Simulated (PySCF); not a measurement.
Gas-phase reaction: C2HF3 + F2 = C2HF5

Computed with PySCF and rigid-rotor harmonic-oscillator thermochemistry at 1 bar. † marks an energy on the PBE0/def2-TZVP geometry and frequencies; other levels use their own. MP2 and CCSD(T) freeze the core. All species are closed-shell singlets. MP2 isn't extrapolated to the basis-set limit; its ΔH°(298 K) is -661.1 kJ in def2-SVP and -647.0 kJ in def2-TZVPP. CCSD(T) isn't extrapolated to the basis-set limit. The harmonic model lacks anharmonicity and excited electronic states, which grow with temperature; levels with a mode under 35 cm⁻¹ are left out. Internal rotation in C2HF5 is treated as a harmonic vibration of one conformer, which makes the entropy rough.

| level | ΔE electronic, kJ | ΔH°(298 K), kJ | ΔS°(298 K), J/K | ΔG°(2500 K), kJ |
|---|---|---|---|---|
| CCSD(T)/def2-SVP† | -642 | -632 | -161 | -246 |
| MP2/def2-SVP† | -672 | -661 | -161 | -276 |
| PBE/def2-SVP | -617 | -606 | -160 | -223 |
| PBE0/def2-QZVP† | -630 | -619 | -161 | -233 |
| PBE0/def2-SVP† | -660 | -649 | -161 | -263 |
| PBE0/def2-TZVP | -631 | -620 | -161 | -234 |
| ωB97M-V/def2-TZVP† | -635 | -625 | -161 | -239 |
ΔH° is lowest at MP2/def2-SVP† and highest at PBE/def2-SVP. No reference value is set beside these.
